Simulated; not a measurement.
Correlation energies from several functionals, in hartree. Species: Rf2+ [Rn] 5f14 7s2; P [Ne] 3s2 3p3. Method: non-relativistic Kohn-Sham, exchange-only PBE, spin-polarised, spherical densities, point nucleus; computed with a radial shooting solver on a logarithmic mesh with Libxc functionals. Every spin shell is full or empty, so the densities are truly spherical. Functionals are evaluated on that one density, not self-consistently.

| functional | Rf2+ | P |
|---|---|---|
| PW92 | -11.118 | -1.1114 |
| PZ | -11.133 | -1.1067 |
| Wigner | -5.5499 | -0.68780 |
| Chachiyo | -11.008 | -1.0890 |
| PBE | -6.6907 | -0.52306 |
| PBEsol | -7.4465 | -0.61438 |
| P86 | -7.4916 | -0.59417 |
| PW91 | -7.1577 | -0.57448 |
| AM05 | -10.535 | -1.0056 |
| TPSS | -6.6883 | -0.52826 |
| revTPSS | -6.7357 | -0.54325 |
| r2SCAN | -6.7691 | -0.52749 |
| B95 | -8.3961 | -0.59946 |
| Tao-Mo | -6.5733 | -0.47674 |

Cost: of two timed runs behind this, the shorter took 0.13 s of wall time and the longer 0.35 s, on one thread of Intel Xeon Platinum 8488C. The hosts were shared with other jobs, which can slow a run.
